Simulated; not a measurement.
Kr, 36 electrons, occupied as [Kr] (the NIST ground configuration). All-electron calculation, scalar-relativistic Kohn-Sham, BLYP, spin-polarised, spherical densities, finite nucleus; Fermi nuclear charge, rms radius 4.1884 fm. Program: a radial shooting solver on a logarithmic mesh with Libxc functionals.

Local quantities along the radius. ELF = 1/(1 + alpha^2) is the electron localisation function; alpha = (tau - tau_W)/tau_unif compares the Pauli kinetic energy density with that of the uniform gas (summed over spins). tau is taken from the large components.

```
   r/bohr * ELF (the largest magnitude, 1, reaches the edge; | marks zero)
 0.001824 |                                                      *
 0.002375 |                                                      *
 0.003118 |                                                      *
 0.004092 |                                                      *
 0.005329 |                                                      *
 0.006994 |                                                      *
  0.00918 |                                                      *
  0.01195 |                                                      *
  0.01569 |                                                      *
   0.0206 |                                                     *
  0.02682 |                                                    *
   0.0352 |                                             *
  0.04584 |                            *
  0.06016 |                *
  0.07897 |                    *
   0.1028 |                                   *
    0.135 |                                          *
   0.1772 |                                    *
   0.2307 |                 *
   0.3028 |                 *
   0.3975 |                                    *
   0.5175 |                                          *
   0.6793 |                                  *
   0.8917 |             *
    1.161 |               *
    1.524 |                                        *
        2 |                                             *
    2.605 |                                      *
    3.419 |                    *
    4.488 |    *
    5.843 *
```

On this mesh the ELF has minima near r = 0.060, 0.26, 1.0 bohr, which separate the shells, and maxima near 0.13 (0.78), 0.52 (0.78), 2.0 (0.83).

The run behind this took 0.19 s of wall time on one thread (processor not recorded).
